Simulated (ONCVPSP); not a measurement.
Building the ONCV potential for fluorine (F) (PBE, scalar-relativistic).

F (Z = 9), optimised norm-conserving Vanderbilt (ONCV), made with ONCVPSP 4.0.1 (PBE, scalar-relativistic). Core [He], reference 2s2 2p5. Waves: 2s: rc 0.80 bohr, ncon 3, nbas 6, qcut 9.7 1/bohr, 2 projectors, debl 2.9 Ha; 2p: rc 1.30 bohr, ncon 3, nbas 8, qcut 8.9 1/bohr, 2 projectors, debl 1 Ha; d scattering state at 0.11 Ha: rc 1.35 bohr, ncon 3, nbas 6, qcut 6 1/bohr, 2 projectors, debl 2.8 Ha. Local part: polynomial inside 0.70 bohr (lpopt 5, dvloc0 -1 Ha). Core correction: none.

**Question.** Does the generator finish with these settings?

**Answer.** Yes, a potential is produced and its reference levels are reproduced.

**Question.** Estimate the cutoffs (Ha) at which the residual kinetic energy of the hardest occupied pseudo-wave falls to 1 and 0.1 mHa per electron.

**Answer.** 43 Ha and 126 Ha.

**Question.** What does a ghost test show?

**Answer.** No bound ghost flagged; GHOST(+) flagged for d at 157.7 eV.

**Question.** Which valence shell sets the plane-wave cutoff?

**Answer.** 2s: 43 Ha for 1 mHa per electron, against 32 Ha for 2p.

**Question.** Tests: 2s2 2p4; 2s2 2p3; 2s2 2p2; 2s1 2p6. Which has the largest error in its energy relative to the reference configuration, and how large is it?

**Answer.** 2s2 2p2, with +1059 meV (all-electron minus pseudo) on +118.41 eV.

Time and hardware: the ONCVPSP run behind this took 3.1 s on one thread (processor not recorded).
